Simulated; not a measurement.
`[CH3][Sb]([OH])[GaH2]` + `[NH2][SnH3]` → `[GaH2][SnH3]` + `[CH3][Sb]([NH2])[OH]`  (redistribution)

Isolated molecules relaxed with PBE0-D4/def2-TZVP; ΔE leaves out vibrations. CBS: MP2 limit from def2 TZ/QZ plus the TZ coupled-cluster correction, frozen cores. Elements past krypton have def2 core potentials. For Ga, Sb, Sn outer-core shells are correlated without core-valence functions, which leaves a few kJ/mol of doubt a bond. Scalar relativity is left out up to krypton. One conformer a species, not always the lowest.

```tsv
species	CCSD(T)/CBS(def2) energy (Eh)
`[CH3][Sb]([OH])[GaH2]`	-2280.79831
`[NH2][SnH3]`	-271.71442
`[GaH2][SnH3]`	-2140.93799
`[CH3][Sb]([NH2])[OH]`	-411.58619
```

Problem. Work out ΔE.

Solution. ΔE = (-2140.93799) + (-411.58619) − (-2280.79831) − (-271.71442) = -0.01145 Eh = -0.31 eV.

Largest T1 diagnostic among the species: 0.014.

At CCSD(T), def2-SVP lies +0.14 eV from the extrapolated value and def2-TZVPP +0.03 eV. Leaving LDA and LC-ωPBE aside and taking each functional with its dispersion term where it has one, the values, not all of them listed here, spread over 0.07 eV, from ωB97M-V to revPBE-D4. LDA lies −0.08 eV from PBE without D4. From BLYP to BHLYP (50 % exact exchange), in def2-TZVPP and without D4, ΔE moves by −0.04 eV.

Wall times of runs on species here (7 to 10 atoms): revPBE-D4/def2-TZVPP single point (4 runs), 1.5 to 2 s each; CCSD(T)/def2-TZVPP single point (4 runs), 31 s to 4.4 min each. They ran on 2 to 4 threads of Arm Neoverse V1 or Arm Neoverse V2 (where recorded). Some hosts were shared with other jobs. The program was a development build.
